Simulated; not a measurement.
Input:
A basis named .json is the Basis Set Exchange file of that set.

Input:
```yaml
crystal:
  periodic: [false, false, false]
  atoms:
    - {symbol: C, position_ang: [-0.00000000, -0.00000000, -1.83145497]}
    - {symbol: I, position_ang: [0.00000000, 0.00000000, 0.20733452]}
basis:
  gaussian:
    orbitals: def2-QZVPPD.json
    fitting: {mean_field: def2-universal-jkfit, correlation: def2-QZVPPD-RIFIT.json}
total_charge: 1
magnetization: {spin_polarized: false}
correlation: {method: mp2, electrons: outside_noble_gas}
```

### Question
Which total energy does the run end on?

### Answer
-334.34590 Eh (RI-MP2/def2-QZVPPD). The basis has 154 functions.

This state (charge 1, singlet) is run at the relaxed geometry of the species with charge 0 and multiplicity 2.
